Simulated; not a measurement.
Ionisation ladder of cobalt, from Co to Co11+. Each ion is in the ground configuration listed by NIST, and IE = E(next ion) - E(this ion). Calculated with a radial shooting solver on a logarithmic mesh with Libxc functionals: Dirac Kohn-Sham, LDA (Slater exchange, Perdew-Wang correlation), spin-unpolarised, spherical densities, finite nucleus; open shells fill j = l - 1/2 first; Fermi nuclear charge, rms radius 3.7875 fm.

species  configuration  E (hartree)  IE, Delta-SCF (eV)  -e(HOMO) (eV)   HOMO  <r> HOMO (bohr)  IE, NIST (eV)       kind  error (eV)
Co        [Ar] 3d7 4s2  -1390.81403               6.780          5.671  4s1/2             2.87          7.881       exp.      -1.101
Co+           [Ar] 3d8  -1390.56487              19.580         12.479  3d5/2             1.14         17.084       exp.      +2.495
Co2+          [Ar] 3d7  -1389.84532              36.076         27.288  3d5/2             1.02           33.5  semi-emp.      +2.576
Co3+          [Ar] 3d6  -1388.51954              55.520         45.351  3d5/2            0.941           51.3  semi-emp.      +4.250
Co4+          [Ar] 3d5  -1386.47923              77.462         66.102  3d5/2            0.879           79.5  semi-emp.      -2.038
Co5+          [Ar] 3d4  -1383.63256              101.92         89.462  3d3/2            0.827          102.0  semi-emp.        -0.1
Co6+          [Ar] 3d3  -1379.88710              128.16         114.71  3d3/2            0.785          128.9  semi-emp.        -0.7
Co7+          [Ar] 3d2  -1375.17721              156.31         141.93  3d3/2            0.750            158  semi-emp.        -1.5
Co8+          [Ar] 3d1  -1369.43299              186.26         170.99  3d3/2            0.719          186.1       exp.        +0.1
Co9+              [Ar]  -1362.58825              275.43         260.03  3p3/2            0.716          275.4  semi-emp.        0.0
Co10+     [Ne] 3s2 3p5  -1352.46626              306.82         290.98  3p3/2            0.702          305.3  semi-emp.        +1.5
Co11+     [Ne] 3s2 3p4  -1341.19093              339.04         322.79  3p3/2            0.688          336.1  semi-emp.        +2.9

Reference values: NIST Atomic Spectra Database (exp. = measured, semi-emp. = semi-empirical, theory = theoretical value adopted there). Errors are taken from the NIST values before rounding. The ionisation energy per charge of the ion left behind rises most, in proportion, at Co+ ([Ar] 3d8), from 6.780 to 9.790 eV. Against the entries that are not theoretical the mean signed error is +1.2 % and the largest +14.6 %. Spin polarisation and multiplet splitting are left out, so open shells lie too high by an amount that depends on their filling.

Beside tabulated values, note that spin-unpolarised runs miss the spin-polarisation part of the exchange energy of open shells.

Cost: 13 timed runs behind this needed 0.08 to 5.7 s of wall time each (median 0.1 s), on one thread (processor not recorded).
